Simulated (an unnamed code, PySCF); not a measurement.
Energy difference R1 + R2 → P1, each structure at its B3LYP-D3(BJ)/def2-TZVP stationary point, reached from a drawn start (curvature not checked).
R1, HCl (SMILES Cl) (charge 0, multiplicity 1, Z-matrix in Å and degrees):
```
Cl
H 1 1.2820
```
R2, NH3 (SMILES N) (charge 0, multiplicity 1):
```xyz
4

N      0.0000     0.0000     0.2791
H      0.0000     0.9428    -0.0931
H      0.8165    -0.4714    -0.0931
H     -0.8165    -0.4714    -0.0931
```
P1, ClH4N (SMILES Cl.N) (charge 0, multiplicity 1):
```xyz
6

N      0.000     0.000    -0.622
H      0.948     0.000    -0.980
H     -0.474     0.821    -0.980
H     -0.474    -0.821    -0.980
H      0.000     0.000     1.111
Cl     0.000     0.000     2.453
```

P less R. No zero-point or thermal terms. One arrangement of each flexible species, with no search for the lowest. No counterpoise correction.

Cores are frozen in the correlated methods.

Programs: the unnamed code with Gaussian orbitals; PySCF for the D3/D4 terms. All values are computed, each at the level named.

Question: One of these levels gives -7.65 kcal/mol for the reaction energy. Name it.
(A) BLYP-D3(BJ)/def2-TZVPPD
(B) SCS-MP2/aug-cc-pV(T+d)Z
(C) HF/aug-cc-pV(D+d)Z
(D) BHLYP-D3(BJ)/def2-TZVPPD

Answer: B, SCS-MP2/aug-cc-pV(T+d)Z. The others give -4.79 (HF/aug-cc-pV(D+d)Z), -10.02 (BLYP-D3(BJ)/def2-TZVPPD), -8.86 (BHLYP-D3(BJ)/def2-TZVPPD)
